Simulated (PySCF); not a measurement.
Someone meant to run PySCF with CASSCF(8,9)/STO-3G on Cl2Ni, triplet, geometry from GFN2-xTB (such geometries of metal compounds can be far from the true shape).

PySCF was given this input:
```python
from pyscf import gto, scf, mcscf
import numpy

mol = gto.Mole()
mol.atom = '''
    Ni    0.000000    0.000000    0.000000
    Cl    0.000000    0.000000    1.934827
    Cl   -0.000000   -0.000000   -1.934827
'''
mol.basis = 'sto-3g'
mol.charge = 0
mol.spin = 2
mol.verbose = 4
mol.build()

mf = scf.ROHF(mol)
mf.kernel()
mc = mcscf.CASSCF(mf, 9, 8)
mc.fix_spin_(ss=2.0)
mc.max_cycle_macro = 1
mc.kernel()
occ = numpy.linalg.eigvalsh(mc.fcisolver.make_rdm1(mc.ci, mc.ncas, mc.nelecas))[::-1]
ss = mc.fcisolver.spin_square(mc.ci, mc.ncas, mc.nelecas)[0]
print('natural occupations', occ.round(4), ' <S^2>', round(ss, 4))
```

Output, abridged:

```
max_cycle_micro = 4
conv_tol = 1e-07
conv_tol_grad = None
orbital rotation max_stepsize = 0.02
orbital rotation threshold for CI restart = 0.01
augmented hessian ah_max_cycle = 30
augmented hessian ah_conv_tol = 1e-12
augmented hessian ah_linear dependence = 1e-14
augmented hessian ah_level shift = 1e-08
augmented hessian ah_start_tol = 2.5
augmented hessian ah_start_cycle = 3
augmented hessian ah_grad_trust_region = 3
kf_trust_region = 3
kf_interval = 4
ci_response_space = 4
ci_grad_trust_region = 3
with_dep4 0
natorb = False
canonicalization = True
sorting_mo_energy = False
ao2mo_level = 2
internal_rotation = False
******** <class 'pyscf.fci.addons.SpinPenaltyFCISolver'> ********
max. cycles = 50
conv_tol = 1e-08
davidson only = True
linear dependence = 1e-12
level shift = 0.001
max iter space = 12
nroots = 1
pspace_size = 400
spin = None
CASCI E = -2399.18759433617  S^2 = 2.0000000
Set conv_tol_grad to 0.000316228
macro iter   1 ( 19 JK    4 micro), CASSCF E = -2399.21575085421  dE = -2.81565180e-02  S^2 = 2.0000000
               |grad[o]|=0.213  |grad[c]|=0.0229  |ddm|=0.0608  |maxRot[o]|=0.169
1-step CASSCF not converged,   1 macro ( 19 JK   4 micro) steps
CASSCF canonicalization
Density matrix diagonal elements [1.99686136e+00 1.94504916e+00 1.93988788e+00 6.44643203e-01
 4.64749254e-01 5.95182861e-01 4.11946213e-01 1.32667788e-03
 3.53392385e-04]
CASSCF energy = -2399.21575085421
CASCI E = -2399.21575085421  E(CI) = -11.7841599436192  S^2 = 2.0000000
natural occupations [1.9976e+00 1.9967e+00 1.9966e+00 5.9520e-01 5.9300e-01 4.1120e-01
 4.0800e-01 1.3000e-03 4.0000e-04]  <S^2> 2.0
```

**Question.** Diagnose this run.

**Answer.** max_cycle_macro is too small. The run doesn't converge: `1-step CASSCF not converged,   1 macro ( 19 JK   4 micro) steps`. Mend: leave the default.
```diff
 mc.fix_spin_(ss=2.0)
-mc.max_cycle_macro = 1
 mc.kernel()
```
The mended run converges to -2399.50136 Eh.
